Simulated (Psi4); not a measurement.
Input for Psi4:
```
memory 2 GB

molecule {
1 1
C    -0.07943100    0.61048000   -0.06917100
O     0.08695300    1.81600400   -0.06917100
O    -1.31588000    0.04088400   -0.06917100
H    -1.94707700    0.78950200   -0.06917100
C     0.99434500   -0.43682800   -0.06917100
H     2.74828840    0.43547540   -0.06917100
H     0.88923000   -1.07243300    0.81257600
H     0.88923000   -1.07243300   -0.95091800
H    -1.48613000   -0.72296300    0.55336600
}

set {
  basis sto-3g
  stability_analysis check
  scf_type pk
}

energy('scf')
print_variables()
```

Problem. What does this run give for the nuclear repulsion energy, total energy, number of basis functions?

Solution. 
The nuclear repulsion energy comes out as 127.5967 Eh and the total energy is -224.9273 Eh. The number of basis functions is 25. One C–H bond is stretched to 1.8 times its length here, and the stability check finds the RHF solution unstable towards UHF (lowest eigenvalue -0.207), so this total energy isn't the lowest that Hartree–Fock can reach at this geometry.
